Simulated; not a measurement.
Results of a calculation; reference values are marked as such.
Po77+, 7 electrons, occupied as [He] 2s2 2p3.

Level of theory: scalar-relativistic Kohn-Sham, r2SCAN, spin-polarised, spherical densities, finite nucleus; open shells are filled with parallel spins first (spin-orbit coupling, left out, can overturn this in heavy ions); meta-GGA in the generalised Kohn-Sham scheme; Fermi nuclear charge, rms radius 5.5628 fm (a radial shooting solver on a logarithmic mesh with Libxc functionals).

Energy parts (eV):
part                      energy
total                 -334353.81
kinetic                404968.49
electron-nucleus      -750213.90
Hartree                 14211.58
exchange-correlation    -3319.99

Orbitals (lengths in bohr, moments of r in powers of bohr; r(max) is where P^2 peaks):
| orbital | occ. | eigenvalue (eV) | r(max) | <r> | <1/r> |
|---|---|---|---|---|---|
| 1s up | 1 | -102219.6 | 0.009472 | 0.01551 | 105.3 |
| 1s down | 1 | -102129.0 | 0.009467 | 0.01549 | 105.4 |
| 2s up | 1 | -24848.71 | 0.05434 | 0.06361 | 25.52 |
| 2s down | 1 | -24707.51 | 0.05443 | 0.06377 | 25.42 |
| 2p up | 3 | -22485.79 | 0.04512 | 0.05754 | 22.20 |
| 2p down | 0 | -22317.35 | 0.04526 | 0.05775 | 22.14 |

The highest occupied level is 2p up at -22486 eV. The density falls to 0.001 e/bohr^3 at r = 0.27 bohr. For comparison, the ionisation energy in NIST's Atomic Spectra Database is 21860 eV (theoretical). In exact Kohn-Sham theory the highest level is minus the ionisation energy; the functional's error, spin-orbit coupling or QED terms that a run lacks, the filling of open shells and the uncertainty of a tabulated value can all part the two. The spin density at the nucleus is -444 e/bohr^3 (1s -2313, 2s 1869). The electron density at the nucleus is 3.391e+06 e/bohr^3 (large components only). Spin moment in Bohr magnetons: 3.

Timing: the run behind this took 0.06 s of wall time on one thread (processor not recorded).
